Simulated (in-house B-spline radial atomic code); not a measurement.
Configurations of Es+, with energies counted from [Rn] (5f5/2)6 (5f7/2)5 7s1. Method: Dirac-Hartree-Fock, average of each configuration as written, Fermi nucleus of rms radius 5.85048 fm. Calculated with a radial B-spline atomic code at the basis-set limit. Energies include first-order Breit, QED and recoil terms.

Occupations are held fixed; configurations that lie above the ionisation limit could autoionise.

```csv
configuration,E - E(ref) (eV),highest orbital,its <r> (bohr)
[Rn] (5f5/2)5 (5f7/2)6 7s1,2.1288,7s1/2,3.748
[Rn] (5f5/2)6 (5f7/2)4 7s1 (9g9/2)1,12.554,9g9/2,55.67
[Xe] 4f14 (5d3/2)4 (5d5/2)5 (5f5/2)4 (5f7/2)7 6s2 6p6 7s1 (9g7/2)1,149.39,9g7/2,55.67
[Xe] 4f14 (5d3/2)3 (5d5/2)6 (5f5/2)5 (5f7/2)6 6s2 6p6 7s1 (11p3/2)1,160.3,11p3/2,33.3
```

(1) Order these further configurations by energy, lowest first.
A. [Rn] (5f5/2)4 (5f7/2)7 7s1
B. [Xe] 4f14 (5d3/2)4 (5d5/2)5 (5f5/2)5 (5f7/2)6 6s2 6p6 7s1 (8g7/2)1
C. [Rn] (5f5/2)3 (5f7/2)7 7s1 (7d5/2)1
D. [Xe] 4f14 5d10 (5f5/2)3 (5f7/2)8 6s2 (6p1/2)2 (6p3/2)3 7s1 (9p1/2)1
E. [Rn] (5f5/2)6 (5f7/2)5 (9p3/2)1

## Answers

(1) A (3.6442 eV), E (8.9942 eV), C (14.423 eV), D (34.764 eV), B (146.57 eV).

Time and hardware: 10 timed runs behind this took 1.7 to 9.1 s of wall time each (median 3.7 s), on one thread (processor not recorded).
